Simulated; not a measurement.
`FB(Cl)OC(F)(F)F` and `C=CCOC(F)(F)F` differ in one atom or group.

PBE0-D4/def2-TZVP geometries, multiplicity 1. Each molecule was computed in one conformer, which needn't be the lowest.

```tsv
property	`FB(Cl)OC(F)(F)F`
HOMO energy (PBE/def2-TZVPP) / eV	-8.46
LUMO energy (PBE0/def2-TZVPP) / eV	-0.44
HOMO energy (PBE0/def2-TZVPP) / eV	-10.00
HOMO–LUMO gap (PBE0/def2-TZVPP) / eV	9.56
HOMO energy (B3LYP/def2-TZVPP) / eV	-9.69
LUMO energy (PBE/def2-TZVPP) / eV	-1.47
```

(1) Give the same properties after the change, and the shifts. (An estimate is asked.)

Results:

(1) The calculation gave: 
```json
{"property": "HOMO energy (PBE/def2-TZVPP) / eV", "`C=CCOC(F)(F)F`": "-7.00", "shift": "1.46"}
{"property": "LUMO energy (PBE0/def2-TZVPP) / eV", "`C=CCOC(F)(F)F`": "-0.35", "shift": "0.09"}
{"property": "HOMO energy (PBE0/def2-TZVPP) / eV", "`C=CCOC(F)(F)F`": "-8.17", "shift": "1.83"}
{"property": "HOMO–LUMO gap (PBE0/def2-TZVPP) / eV", "`C=CCOC(F)(F)F`": "7.82", "shift": "-1.74"}
{"property": "HOMO energy (B3LYP/def2-TZVPP) / eV", "`C=CCOC(F)(F)F`": "-7.94", "shift": "1.75"}
{"property": "LUMO energy (PBE/def2-TZVPP) / eV", "`C=CCOC(F)(F)F`": "-1.40", "shift": "0.07"}
```

With PBE0 the HOMO rises by 1.83 eV and the LUMO rises by 0.09 eV, so the gap narrows by about 1.74 eV. PBE moves the HOMO by 1.46 eV and ωB97M-V by 1.87 eV.

B3LYP here is the variant with VWN-RPA as its local correlation; programs differ in this.

Positive LUMOs are unbound, so they and the gaps depend on the basis.

Wall-clock times of runs on species here (8 to 13 atoms): PBE0-D4/def2-TZVPP single point (2 runs), 3.7 to 4.9 s each on 2 threads, plus one NVIDIA H100 GPU for one of the runs; PBE0-D4/def2-TZVP vibrational analysis, 1.8 min on one NVIDIA H100 GPU, with 2 threads. The processor was AMD EPYC 7R13. The hosts and some GPUs were shared, and the program was a development build.
